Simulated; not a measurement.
**Molecular dynamics of H$_{10}$CO$_{5}$**

input.yaml

```yaml
crystal:
  lattice:
    - [5.461438, 0.0, 0.0]
    - [0.0, 5.461438, 0.0]
    - [0.0, 0.0, 5.461438]
  atoms:
    - { symbol: O, position: [0.53926479, 0.58823155, 0.63193451] }
    - { symbol: H, position: [0.38364781, 0.49187708, 0.63574877] }
    - { symbol: H, position: [0.63515854, 0.49975151, 0.50940469] }
    - { symbol: O, position: [0.14983748, 0.27648348, 0.56323927] }
    - { symbol: H, position: [0.03451391, 0.31083652, 0.42874919] }
    - { symbol: H, position: [0.06064459, 0.15009722, 0.65843148] }
    - { symbol: O, position: [0.83720391, 0.96156457, 0.81146373] }
    - { symbol: H, position: [0.72435097, 0.83768491, 0.73868176] }
    - { symbol: H, position: [0.93425927, 0.86594129, 0.92671635] }
    - { symbol: O, position: [0.81398552, 0.38985374, 0.19454045] }
    - { symbol: H, position: [0.9397848, 0.50910824, 0.14539752] }
    - { symbol: H, position: [0.79484648, 0.28058599, 0.05381705] }
    - { symbol: O, position: [0.16248777, 0.75782178, 0.16639924] }
    - { symbol: C, position: [0.36517535, 0.85193805, 0.19769548] }
    - { symbol: H, position: [0.37470821, 1.05047893, 0.25063328] }
    - { symbol: H, position: [0.5376525, 0.74393543, 0.16930983] }
basis:
  ecutwfc: 420.0
kpoints:
  mp_grid: { grid: [1, 1, 1] }
hamiltonian:
  xc: pbe
  dispersion: d3bj
scf:
  occupations: { method: fermi_dirac, width: 0.05 }
  lower_state_search: "off"
md:
  timestep: 0.75
  n_steps: 300
  ensemble: nvt_langevin
  temperature: 700.0
  initial_velocities: maxwell_boltzmann
  seed: 170336
  friction: 0.02
```

Launched with:

```bash
$ dft run input.yaml --threads 1 --pin off --max-ram 3072MiB --backend cpu --events-out ev --progress --plain --runs-dir out
```

It starts from a partly relaxed structure (largest force component 0.61 eV/Å).

Output, in part (step lines):

```
md step     0: t =     0.00 fs  T =   656.3 K  F+E_penalty+E_count = -3248.25378437 eV  E_kin = 1.357230 eV  (9 SCF iters)
[... lines left out ...]
```

The steps, from the saved trajectory:

| time (fs) | T (K) | potential energy less start (eV) |
| --- | --- | --- |
| 0.0 | 656 | 0.000 |
| 7.5 | 315 | 0.557 |
| 15.0 | 536 | 0.492 |
| 22.5 | 490 | 0.526 |
| 30.0 | 641 | 0.417 |
| 37.5 | 585 | 0.951 |
| 45.0 | 493 | 0.983 |
| 52.5 | 439 | 1.060 |
| 60.0 | 786 | 0.612 |
| 67.5 | 397 | 1.191 |
| 75.0 | 611 | 0.831 |
| 82.5 | 468 | 0.999 |
| 90.0 | 663 | 0.638 |
| 97.5 | 736 | 0.694 |
| 105.0 | 633 | 1.039 |
| 112.5 | 675 | 1.051 |
| 120.0 | 734 | 1.178 |
| 127.5 | 718 | 1.367 |
| 135.0 | 657 | 1.119 |
| 142.5 | 589 | 1.338 |
| 150.0 | 806 | 0.917 |
| 157.5 | 600 | 1.105 |
| 165.0 | 413 | 1.427 |
| 172.5 | 498 | 1.101 |
| 180.0 | 640 | 0.879 |
| 187.5 | 664 | 0.919 |
| 195.0 | 754 | 0.876 |
| 202.5 | 608 | 1.218 |
| 210.0 | 677 | 1.038 |
| 217.5 | 603 | 1.156 |
| 225.0 | 581 | 1.080 |

The run went to its last step. The mean temperature of the second half is 11 % below the set value. A run of 0.23 ps of so small a system gives no equilibrium averages. Limits of this set-up: coarse k mesh.

Mean squared displacements from the first frame to the last, about the centre of mass: O 0.22 Å², H 0.36 Å², C 0.10 Å².

Last frame:

```xyz
16
Lattice="5.4614 0.0000 0.0000 0.0000 5.4614 0.0000 0.0000 0.0000 5.4614" Properties=species:S:1:pos:R:3
O 2.851 2.671 3.482
H 1.983 2.141 3.454
H 3.167 2.656 2.588
O 0.308 1.717 3.480
H -0.177 1.776 2.655
H 0.007 0.902 3.913
O 3.929 5.265 4.679
H 3.436 4.598 4.199
H 4.562 4.797 5.277
O 4.479 1.799 0.930
H 4.497 2.755 0.818
H 3.659 1.555 0.380
O 0.393 4.471 0.867
C 1.491 4.468 1.491
H 1.430 4.517 2.619
H 2.490 4.374 0.839
```

Run time: 4.2 min on 1 thread of Arm Neoverse V1, with other jobs on the host, peak memory 0.32 GiB.
